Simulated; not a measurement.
Results of a calculation; reference values are marked as such.
The einsteinium ion Es61+, 38 electrons, occupied as [Kr] 4d2 (the NIST ground configuration). Code: a radial shooting solver on a logarithmic mesh with Libxc functionals. Model: non-relativistic Kohn-Sham, TPSS, spin-polarised, spherical densities, point nucleus; open shells are filled with parallel spins first (spin-orbit coupling, left out, can overturn this in heavy ions); meta-GGA in the generalised Kohn-Sham scheme; relativity is left out, which matters for an element this heavy.

Unscreened Slater integrals over Kohn-Sham orbitals (hartree). They are taken over the spin-up orbitals.

F0(4d,4d): 3.2104
F2(4d,4d): 1.6372
F4(4d,4d): 1.1196
F0(4d,4p): 3.1225
F2(4d,4p): 1.5892
G1(4d,4p): 1.8910
G3(4d,4p): 1.2347
F0(4d,4s): 3.0902
G2(4d,4s): 1.4248
F0(4d,3d): 4.0784
F2(4d,3d): 1.2620
F4(4d,3d): 0.64346
G0(4d,3d): 0.38759
G2(4d,3d): 0.50758
G4(4d,3d): 0.40530
F0(4p,4p): 3.0549
F2(4p,4p): 1.5903
F0(4p,4s): 3.0255
G1(4p,4s): 2.0210
F0(4p,3d): 3.8768
F2(4p,3d): 1.1170
G1(4p,3d): 0.35825
G3(4p,3d): 0.36352
F0(4s,4s): 2.9997
F0(4s,3d): 3.7987
G2(4s,3d): 0.33564
F0(3d,3d): 7.1614
F2(3d,3d): 3.7071
F4(3d,3d): 2.3991

Derived for the open shells (J is the average intra-shell exchange parameter used in DFT+U). 4d: Racah B = F2/49 - 5 F4/441 = 0.02072 hartree, C = 35 F4/441 = 0.08886 hartree, C/B = 4.29, F4/F2 = 0.684, J = (F2 + F4)/14 = 0.1969 hartree.

Cost: the run behind this took 0.14 s of wall time on one thread (processor not recorded).
